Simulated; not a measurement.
Es XXXIV, configuration [Kr] 4d10 4f14 5s2 5p4. Calculated with a radial shooting solver on a logarithmic mesh with Libxc functionals: Dirac Kohn-Sham, PBE, spin-unpolarised, spherical densities, finite nucleus; open shells fill j = l - 1/2 first; Fermi nuclear charge, rms radius 5.85 fm (estimated from 0.836 A^(1/3) + 0.57 fm).

Normalised radial functions P(r) = r R(r) (large component), r in bohr:

r	4d5/2	4f7/2	5p3/2
0.000973	0.0000	0.0000	0.0045
0.001267	0.0001	0.0000	0.0073
0.00165	0.0002	0.0000	0.0118
0.002131	0.0004	0.0000	0.0185
0.002775	0.0009	0.0000	0.0293
0.003585	0.0018	0.0000	0.0453
0.004668	0.0037	0.0000	0.0700
0.006029	0.0074	0.0001	0.1051
0.007851	0.0151	0.0002	0.1562
0.01022	0.0302	0.0006	0.2251
0.01321	0.0578	0.0014	0.3083
0.0172	0.1097	0.0037	0.4027
0.02221	0.1971	0.0091	0.4822
0.02892	0.3432	0.0222	0.5124
0.03736	0.5524	0.0506	0.4391
0.04865	0.8282	0.1125	0.2100
0.06335	1.1018	0.2344	-0.1654
0.08183	1.2289	0.4433	-0.5450
0.1066	1.0192	0.7781	-0.6970
0.1376	0.3532	1.2017	-0.3816
0.1792	-0.6962	1.6415	0.3531
0.2315	-1.6384	1.9003	0.9398
0.3015	-2.0062	1.8279	0.7402
0.3925	-1.6195	1.4010	-0.3232
0.5071	-0.9011	0.8320	-1.3600
0.6603	-0.3156	0.3440	-1.5289
0.8529	-0.0670	0.0940	-0.9092
1.111	-0.0067	0.0136	-0.2804
1.435	-0.0003	0.0010	-0.0430
1.868	0.0000	0.0000	-0.0024

4d5/2: eigenvalue -1892.5 eV, 1 radial node at r = 0.151 bohr, <r> = 0.319 bohr, 90 % of the charge inside 0.469 bohr. 4f7/2: eigenvalue -1492.9 eV, 0 radial nodes, <r> = 0.303 bohr, 90 % of the charge inside 0.462 bohr. 5p3/2: eigenvalue -1113.8 eV, 3 radial nodes at r = 0.0569, 0.159, 0.366 bohr, <r> = 0.605 bohr, 90 % of the charge inside 0.846 bohr.

The calculation behind this needed 0.14 s on one thread (processor not recorded).
